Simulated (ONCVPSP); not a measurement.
## LDA (Perdew-Zunger) ONCV dataset for antimony, scalar-relativistic all-electron reference.

```
Element                 : antimony
Generator               : ONCVPSP 4.0.1
Type                    : optimised norm-conserving Vanderbilt (ONCV)
Functional              : LDA (Perdew-Zunger)
Relativity              : scalar-relativistic
Frozen core             : [Kr] 4d10
Valence charge          : 5
Reference configuration : 5s2 5p3
Partial waves           : 5s: rc 1.80 bohr, ncon 4, nbas 8, qcut 3.5 1/bohr, 2 projectors, debl 2.4 Ha; 5p: rc 2.50 bohr, ncon 3, nbas 8, qcut 3 1/bohr, 2 projectors, debl 1.4 Ha; d scattering state at 0.03 Ha: rc 2.55 bohr, ncon 4, nbas 7, qcut 3.9 1/bohr, 2 projectors, debl 0.4 Ha
Local potential         : polynomial inside 1.10 bohr (lpopt 5, dvloc0 0 Ha)
Core correction         : Teter function, fcfact 2.5, rcfact 1.1
```

What the tests gave:

| Item | Value |
| --- | --- |
| Cutoffs needed | 7.9 Ha and 25 Ha (the cutoffs (Ha) at which the residual kinetic energy of the hardest occupied pseudo-wave falls to 1 and 0.1 mHa per electron) The cutoffs count occupied waves only; projector 2 of the s channel, the hardest unoccupied one, needs 38 Ha at the loose tolerance. |
| Ghost test | ghosts flagged at negative energy: s at -144.1 eV, p at -9.6 eV, d at -22.1 eV; GHOST(+) flagged for d at 81.3 eV; a true bound ghost makes a file unfit for plane-wave use |
| Largest excitation error | -21 meV (all-electron minus pseudo) for 5s2 5p0, out of 4 test configurations |
| rms error of d²Exc/dni dnj | 8.15 mHa without and 5.76 mHa with the model core |

Generation and tests took about 4.3 s on one core of a shared server CPU.
